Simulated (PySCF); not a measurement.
## Level of theory and proton affinities: 3-hydroxypyridine

Structure: `Oc1cccnc1` (C5H5NO). Atom numbers as in the mapped SMILES `[OH:1][c:2]1[cH:3][cH:4][cH:5][n:6][cH:7]1`. These are map numbers, not IUPAC locants.

All levels share the PBE0-D3(BJ)/def2-SVP structures and the GFN2-xTB thermal terms; only the single-point energies (PySCF) change. Values are proton affinities (298 K, kJ/mol).

Measured (NIST Chemistry WebBook): proton affinity (−ΔH) 930 kJ/mol.

```jsonl
{"level": "PBE0-D3(BJ)/ma-def2-SVP", "N6": "938", "O1": "713", "time": "35 s"}
{"level": "PBE0-D3(BJ)/6-311+G**", "N6": "939", "O1": "722", "time": "45 s"}
{"level": "LC-ωPBE/def2-TZVP", "N6": "943", "O1": "726", "time": "2.4 min"}
{"level": "PBE0-D3(BJ)/def2-TZVP", "N6": "944", "O1": "724", "time": "–"}
{"level": "PBE0-D3(BJ)/6-31G*", "N6": "948", "O1": "722", "time": "21 s"}
{"level": "HF/def2-TZVP", "N6": "950", "O1": "743", "time": "27 s"}
```

Times are wall times for all single points of a level on 1 thread of Arm Neoverse N1, a shared host; the dash marks the run that also made the structures. LC-ωPBE ran on a slower path of this set-up, which computes the density-fitting integrals anew in every SCF cycle while the other levels store them. This lengthens the times of such levels.

Hartree-Fock leaves out electron correlation, so its proton affinities can be off by tens of kJ/mol.

The widest spread is that of O1: 30 kJ/mol, from 713 to 743.
